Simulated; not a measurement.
Species: Po+. Configuration: [Xe] 4f14 5d9 6s1.5 6p4.5 (fractional occupations, a model configuration).

Method: Dirac Kohn-Sham, PBEsol, spin-unpolarised, spherical densities, finite nucleus; open shells are shared between the two j in proportion to 2j + 1; Fermi nuclear charge, rms radius 5.5628 fm; computed with a radial shooting solver on a logarithmic mesh with Libxc functionals.

Energy parts (eV):
total: -604986.48
kinetic: 709813.69
electron-nucleus: -1534615.97
Hartree: 230712.25
exchange-correlation: -10896.45

Orbitals (lengths in bohr, moments of r in powers of bohr; <r^-3> diverges for s and p1/2):
\begin{tabular}{lrrrrrr}
orbital & occ. & eigenvalue (eV) & <r^2> & <r^4> & <r^-3> & small-component weight \\ \hline
1s1/2 & 2 & -93019.73 & 0.0003359 & 3.142e-07 & - & 1.03e-01 \\
2s1/2 & 2 & -16788.18 & 0.005022 & 0.00004454 & - & 2.39e-02 \\
2p1/2 & 2 & -16147.86 & 0.003518 & 0.00002607 & - & 2.40e-02 \\
2p3/2 & 4 & -13693.09 & 0.004696 & 0.00004327 & 25470 & 2.10e-02 \\
3s1/2 & 2 & -4085.967 & 0.03251 & 0.001601 & - & 8.08e-03 \\
3p1/2 & 2 & -3794.110 & 0.02945 & 0.001380 & - & 8.04e-03 \\
3p3/2 & 4 & -3242.642 & 0.03574 & 0.002001 & 6073 & 7.15e-03 \\
3d3/2 & 4 & -2762.282 & 0.02716 & 0.001301 & 1070 & 7.04e-03 \\
3d5/2 & 6 & -2645.771 & 0.02886 & 0.001453 & 863.4 & 6.80e-03 \\
4s1/2 & 2 & -961.9559 & 0.1548 & 0.03450 & - & 2.82e-03 \\
4p1/2 & 2 & -834.1176 & 0.1563 & 0.03607 & - & 2.72e-03 \\
4p3/2 & 4 & -697.1880 & 0.1868 & 0.05131 & 1516 & 2.38e-03 \\
4d3/2 & 4 & -488.6972 & 0.1922 & 0.05789 & 244.1 & 2.17e-03 \\
4d5/2 & 6 & -463.1367 & 0.2025 & 0.06417 & 192.3 & 2.09e-03 \\
4f5/2 & 6 & -191.8532 & 0.2159 & 0.08870 & 43.57 & 1.73e-03 \\
5s1/2 & 2 & -186.5533 & 0.7307 & 0.7610 & - & 7.96e-04 \\
4f7/2 & 8 & -185.8689 & 0.2219 & 0.09369 & 41.19 & 1.70e-03 \\
5p1/2 & 2 & -141.2683 & 0.8238 & 0.9906 & - & 7.09e-04 \\
5p3/2 & 4 & -113.7320 & 0.9966 & 1.456 & 301.8 & 6.01e-04 \\
5d3/2 & 3.6 & -49.2453 & 1.464 & 3.447 & 35.25 & 4.19e-04 \\
5d5/2 & 5.4 & -45.6346 & 1.562 & 3.937 & 27.23 & 3.95e-04 \\
6s1/2 & 1.5 & -27.5800 & 4.291 & 27.25 & - & 1.52e-04 \\
6p1/2 & 1.5 & -17.0562 & 5.958 & 54.72 & - & 1.08e-04 \\
6p3/2 & 3 & -13.7982 & 7.503 & 87.01 & 34.52 & 8.53e-05 \\
\end{tabular}

The highest occupied level is 6p3/2 at -13.798 eV. Summed over all electrons, <r^2> = 65.69 bohr^2, which gives a Langevin (diamagnetic) susceptibility term of -52 x 10^-6 cm^3/mol. The density falls to 0.001 e/bohr^3 at r = 4.38 bohr. The electron density at the nucleus is 3.212e+06 e/bohr^3.

Cost: the calculation behind this took 0.18 s of wall time on one thread (processor not recorded).
